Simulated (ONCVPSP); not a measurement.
**Building the ONCV potential for Tc (Z = 43) (LDA (Perdew-Wang 92), fully relativistic).**

```
Element                 : Tc (Z = 43)
Generator               : ONCVPSP 4.0.1
Type                    : optimised norm-conserving Vanderbilt (ONCV)
Functional              : LDA (Perdew-Wang 92)
Relativity              : fully relativistic
Frozen core             : [Ar] 3d10
Valence charge          : 15
Reference configuration : 4s2 4p6 4d5 (charge +2)
Partial waves           : 4s: rc 1.30 bohr, ncon 3, nbas 7, qcut 12 1/bohr, 3 projectors, debl 1.4 Ha; 4p: rc 1.10 bohr, ncon 4, nbas 8, qcut 8.8 1/bohr, 2 projectors, debl 0.9 Ha; 4d: rc 1.70 bohr, ncon 5, nbas 10, qcut 8.3 1/bohr, 2 projectors, debl 3.7 Ha
Local potential         : polynomial inside 1.05 bohr (lpopt 5, dvloc0 3 Ha)
Core correction         : none
```

Open shells are filled in proportion to 2j + 1.

All-electron outer shells of the reference configuration (LDA (PZ), scalar-relativistic, ld1.x):

```tsv
shell	level (eV)	outermost node (bohr)	outermost maximum (bohr)
4s	-89.72	0.50	0.95
4p	-61.73	0.51	1.03
4d	-22.74	0.50	1.27
```

**Question.** Does the generator finish with these settings?

**Answer.** No. ONCVPSP 4.0.1 stopped with "ERROR pspot: first pseudo wave function has node, program will stop": the optimised pseudo-wave of the first projector has a node, so the radial equation cannot be inverted for a potential. It happened in the s channel.

The ONCVPSP run behind this lasted 0.24 s of wall time on one thread (processor not recorded).
